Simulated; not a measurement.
The structure below was handed to an optimiser as a first guess. H3Si2 (intended: SMILES [SiH][SiH2]), torsions set: H3-Si1-Si2-H4 = 0 deg.

```xyz
5

Si     1.3519    -0.9005     0.0246
Si    -0.5928     0.1326    -0.0005
H      2.3340     0.2482    -0.0454
H     -1.3985     1.3768    -0.0513
H     -1.6947    -0.8570     0.0727
```
Charge 0, spin multiplicity 2.

The numbers are results of PBE-D3(BJ)/def2-TZVP, unrestricted, not measurements.

After 7 energy evaluations the energy has fallen by 5.29 kcal/mol and the intended bonds are there. The end point (Cs): first-order saddle, 210i cm⁻¹. The set torsions now read 1°. The lowest imaginary mode moves mainly H4, H3. The symmetry of the start probably held the run here.
Pushed off the saddle, the structure relaxes by a further 0.24 kcal/mol and now the bonds are those of the previous point (now against before: another conformation, H–Si–Si–H torsions 33/170° against 1/180°). The end point (C1): minimum. The set torsions now read -33°.

Final geometry:
```xyz
5

Si     1.4674    -0.9179     0.1338
Si    -0.6264    -0.0382    -0.0532
H      2.0599     0.4299    -0.3021
H     -1.0203     1.3870     0.2214
H     -1.8821    -0.8579     0.0256
```

At the end point <S²> = 0.77. Bonds are judged by distance (1.2 times the sum of covalent radii, 1.32 for bridging hydrogen, 1.5 where pieces are held stiffly; atoms across a flat four-ring of two O, N, S or halogen bridges, and doubly bridged s-block atoms, are not joined).
